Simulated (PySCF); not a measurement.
# Structure from NMR data

Molecular formula: C₆H₉NO. Simulated spectra:

¹H NMR (600 MHz, computed): δ 5.45 (s, 1H), 4.67 (br, 1H), 4.35 (br, 1H), 3.44 (m, 2H), 2.92 (m, 2H), 2.16 (m, 2H).

¹³C{¹H} NMR (computed): δ 176.6, 167.1, 118.2, 35.3, 32.1, 18.7.

Theoretical values (PySCF 2.14.0 with density-fitted response routines): geometry from GFN2-xTB, GIAO PBE0/pcSseg-1 shieldings. Rapidly exchanging positions averaged, single conformer, no solvent model, no relativistic terms.

References, each an isolated molecule treated in the same way: ¹H and ¹³C against TMS.

Which of these isomers gave the spectra?
A. CC1=C[C@H](NC=O)C1
B. CN(C=O)[C@H]1[C@@H]2C[C@@H]21
C. CCCc1ncco1
D. C=CC(C=C)NC=O
E. NC(=O)C=C1CCC1
F. C=CC(C=C)C(N)=O

Answers

E. 

Rings plus π bonds: 3 (1 ring in the answer). 6 carbon signals for 6 carbons: no two carbons are equivalent. Carbon types of the structure: 2 × C, 1 × CH, 3 × CH2, leaving 2 H on heteroatoms. δC 176.6: β carbon of a C=C–C=O unit; conjugation with the carbonyl draws π density from the β position. δC 167.1: amide carbonyl carbon; lone-pair donation from the attached heteroatom keeps it upfield of a ketone carbonyl. δC 118.2: α carbon of a C=C–C=O unit; as expected for a trigonal carbon in a double bond. δC 35.3, 32.1: allylic sp3 CH2; aliphatic region, no heteroatom directly attached. δH 4.67, 4.35: hydrogen on an amide-type nitrogen; exchangeable; this is the value without hydrogen bonding to other molecules.

The others: C=CC(C=C)C(N)=O would give 4 carbon signals, not 6; CC1=C[C@H](NC=O)C1 would give 6 signals for carbon-bound and other non-exchanging H, not 4; C=CC(C=C)NC=O would give 4 carbon signals, not 6; CCCc1ncco1 would give 5 signals for carbon-bound and other non-exchanging H, not 4; CN(C=O)[C@H]1[C@@H]2C[C@@H]21 would give 5 carbon signals, not 6.

OH/NH shifts are gas-phase values; hydrogen bonding in solution moves them, usually downfield. The two substituents on the amide-type nitrogen aren't averaged: C–N rotation is slow on the NMR time scale. Shifts are as computed. Against solution values, carbons near 30 ppm lie about +3 ppm off and those near 130 ppm about +5 ppm. Of 1211 compounds with measured shifts, 218 miss one by over three times the rms of a fit or turn the order of signals round; such compounds aren't used in these exercises. Hydrogen bonding in solution deshields acid and N–H amide carbonyl carbons by as much as 10 ppm beyond these values. Multiplicities follow the n + 1 count of equivalent neighbours, as no J values were calculated; m marks all less simple cases, F and P coupling included.

Cost: 6 timed runs behind this (PBE0/pcSseg-1 NMR shielding; inputs of 17 atoms) needed 26 to 52 s of wall time each (median 39 s), on one thread of various Arm Neoverse and Intel Xeon processors (where recorded). Some hosts were shared, so the times are rough.
